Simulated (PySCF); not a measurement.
Species: SnClMe3, C₃H₉ClSn.
Bonds: Sn1–Cl2, Sn1–C3, Sn1–C7, Sn1–C11. Hydrogens: H4, H5, H6 on C3; H8, H9, H10 on C7; H12, H13, H14 on C11.

The calculation used PBE0-D3(BJ)/def2-SVP geometry optimisation, gas phase, def2 core potentials past Kr in PySCF 2.14.0.

Task: Give the optimised bond lengths and angles.

Result: 
```csv
bond,length (Å)
Sn1–Cl2,2.379
"Sn1–C3, Sn1–C7, Sn1–C11",2.142
C3–H4 and 8 like bonds,1.099
```

Bonds in one row agree within 0.01 Å and their mean is given. A selection of angles:
```csv
angle,degrees
Cl2–Sn1–C3,105.7
C3–Sn1–C7,112.9
Sn1–C3–H4,109.5
H4–C3–H5,109.1
```

Sn1 (tin bonded to 3 C and Cl) is distorted tetrahedral (angles from 105.1° to 113.6°). All 3 C–Sn bonds measure 2.142 to 2.143 Å.

Point group: near C3v, missed by 0.14 Å at most; the miss may be what the optimiser left on a soft mode. No frequency check.

Time and hardware: the PBE0-D3(BJ)/def2-SVP geometry optimisation behind this (14 atoms in its input) needed 54 s of wall time on one thread of Arm Neoverse V1, with a peak memory of 0.49 GiB. The host was shared with other jobs.
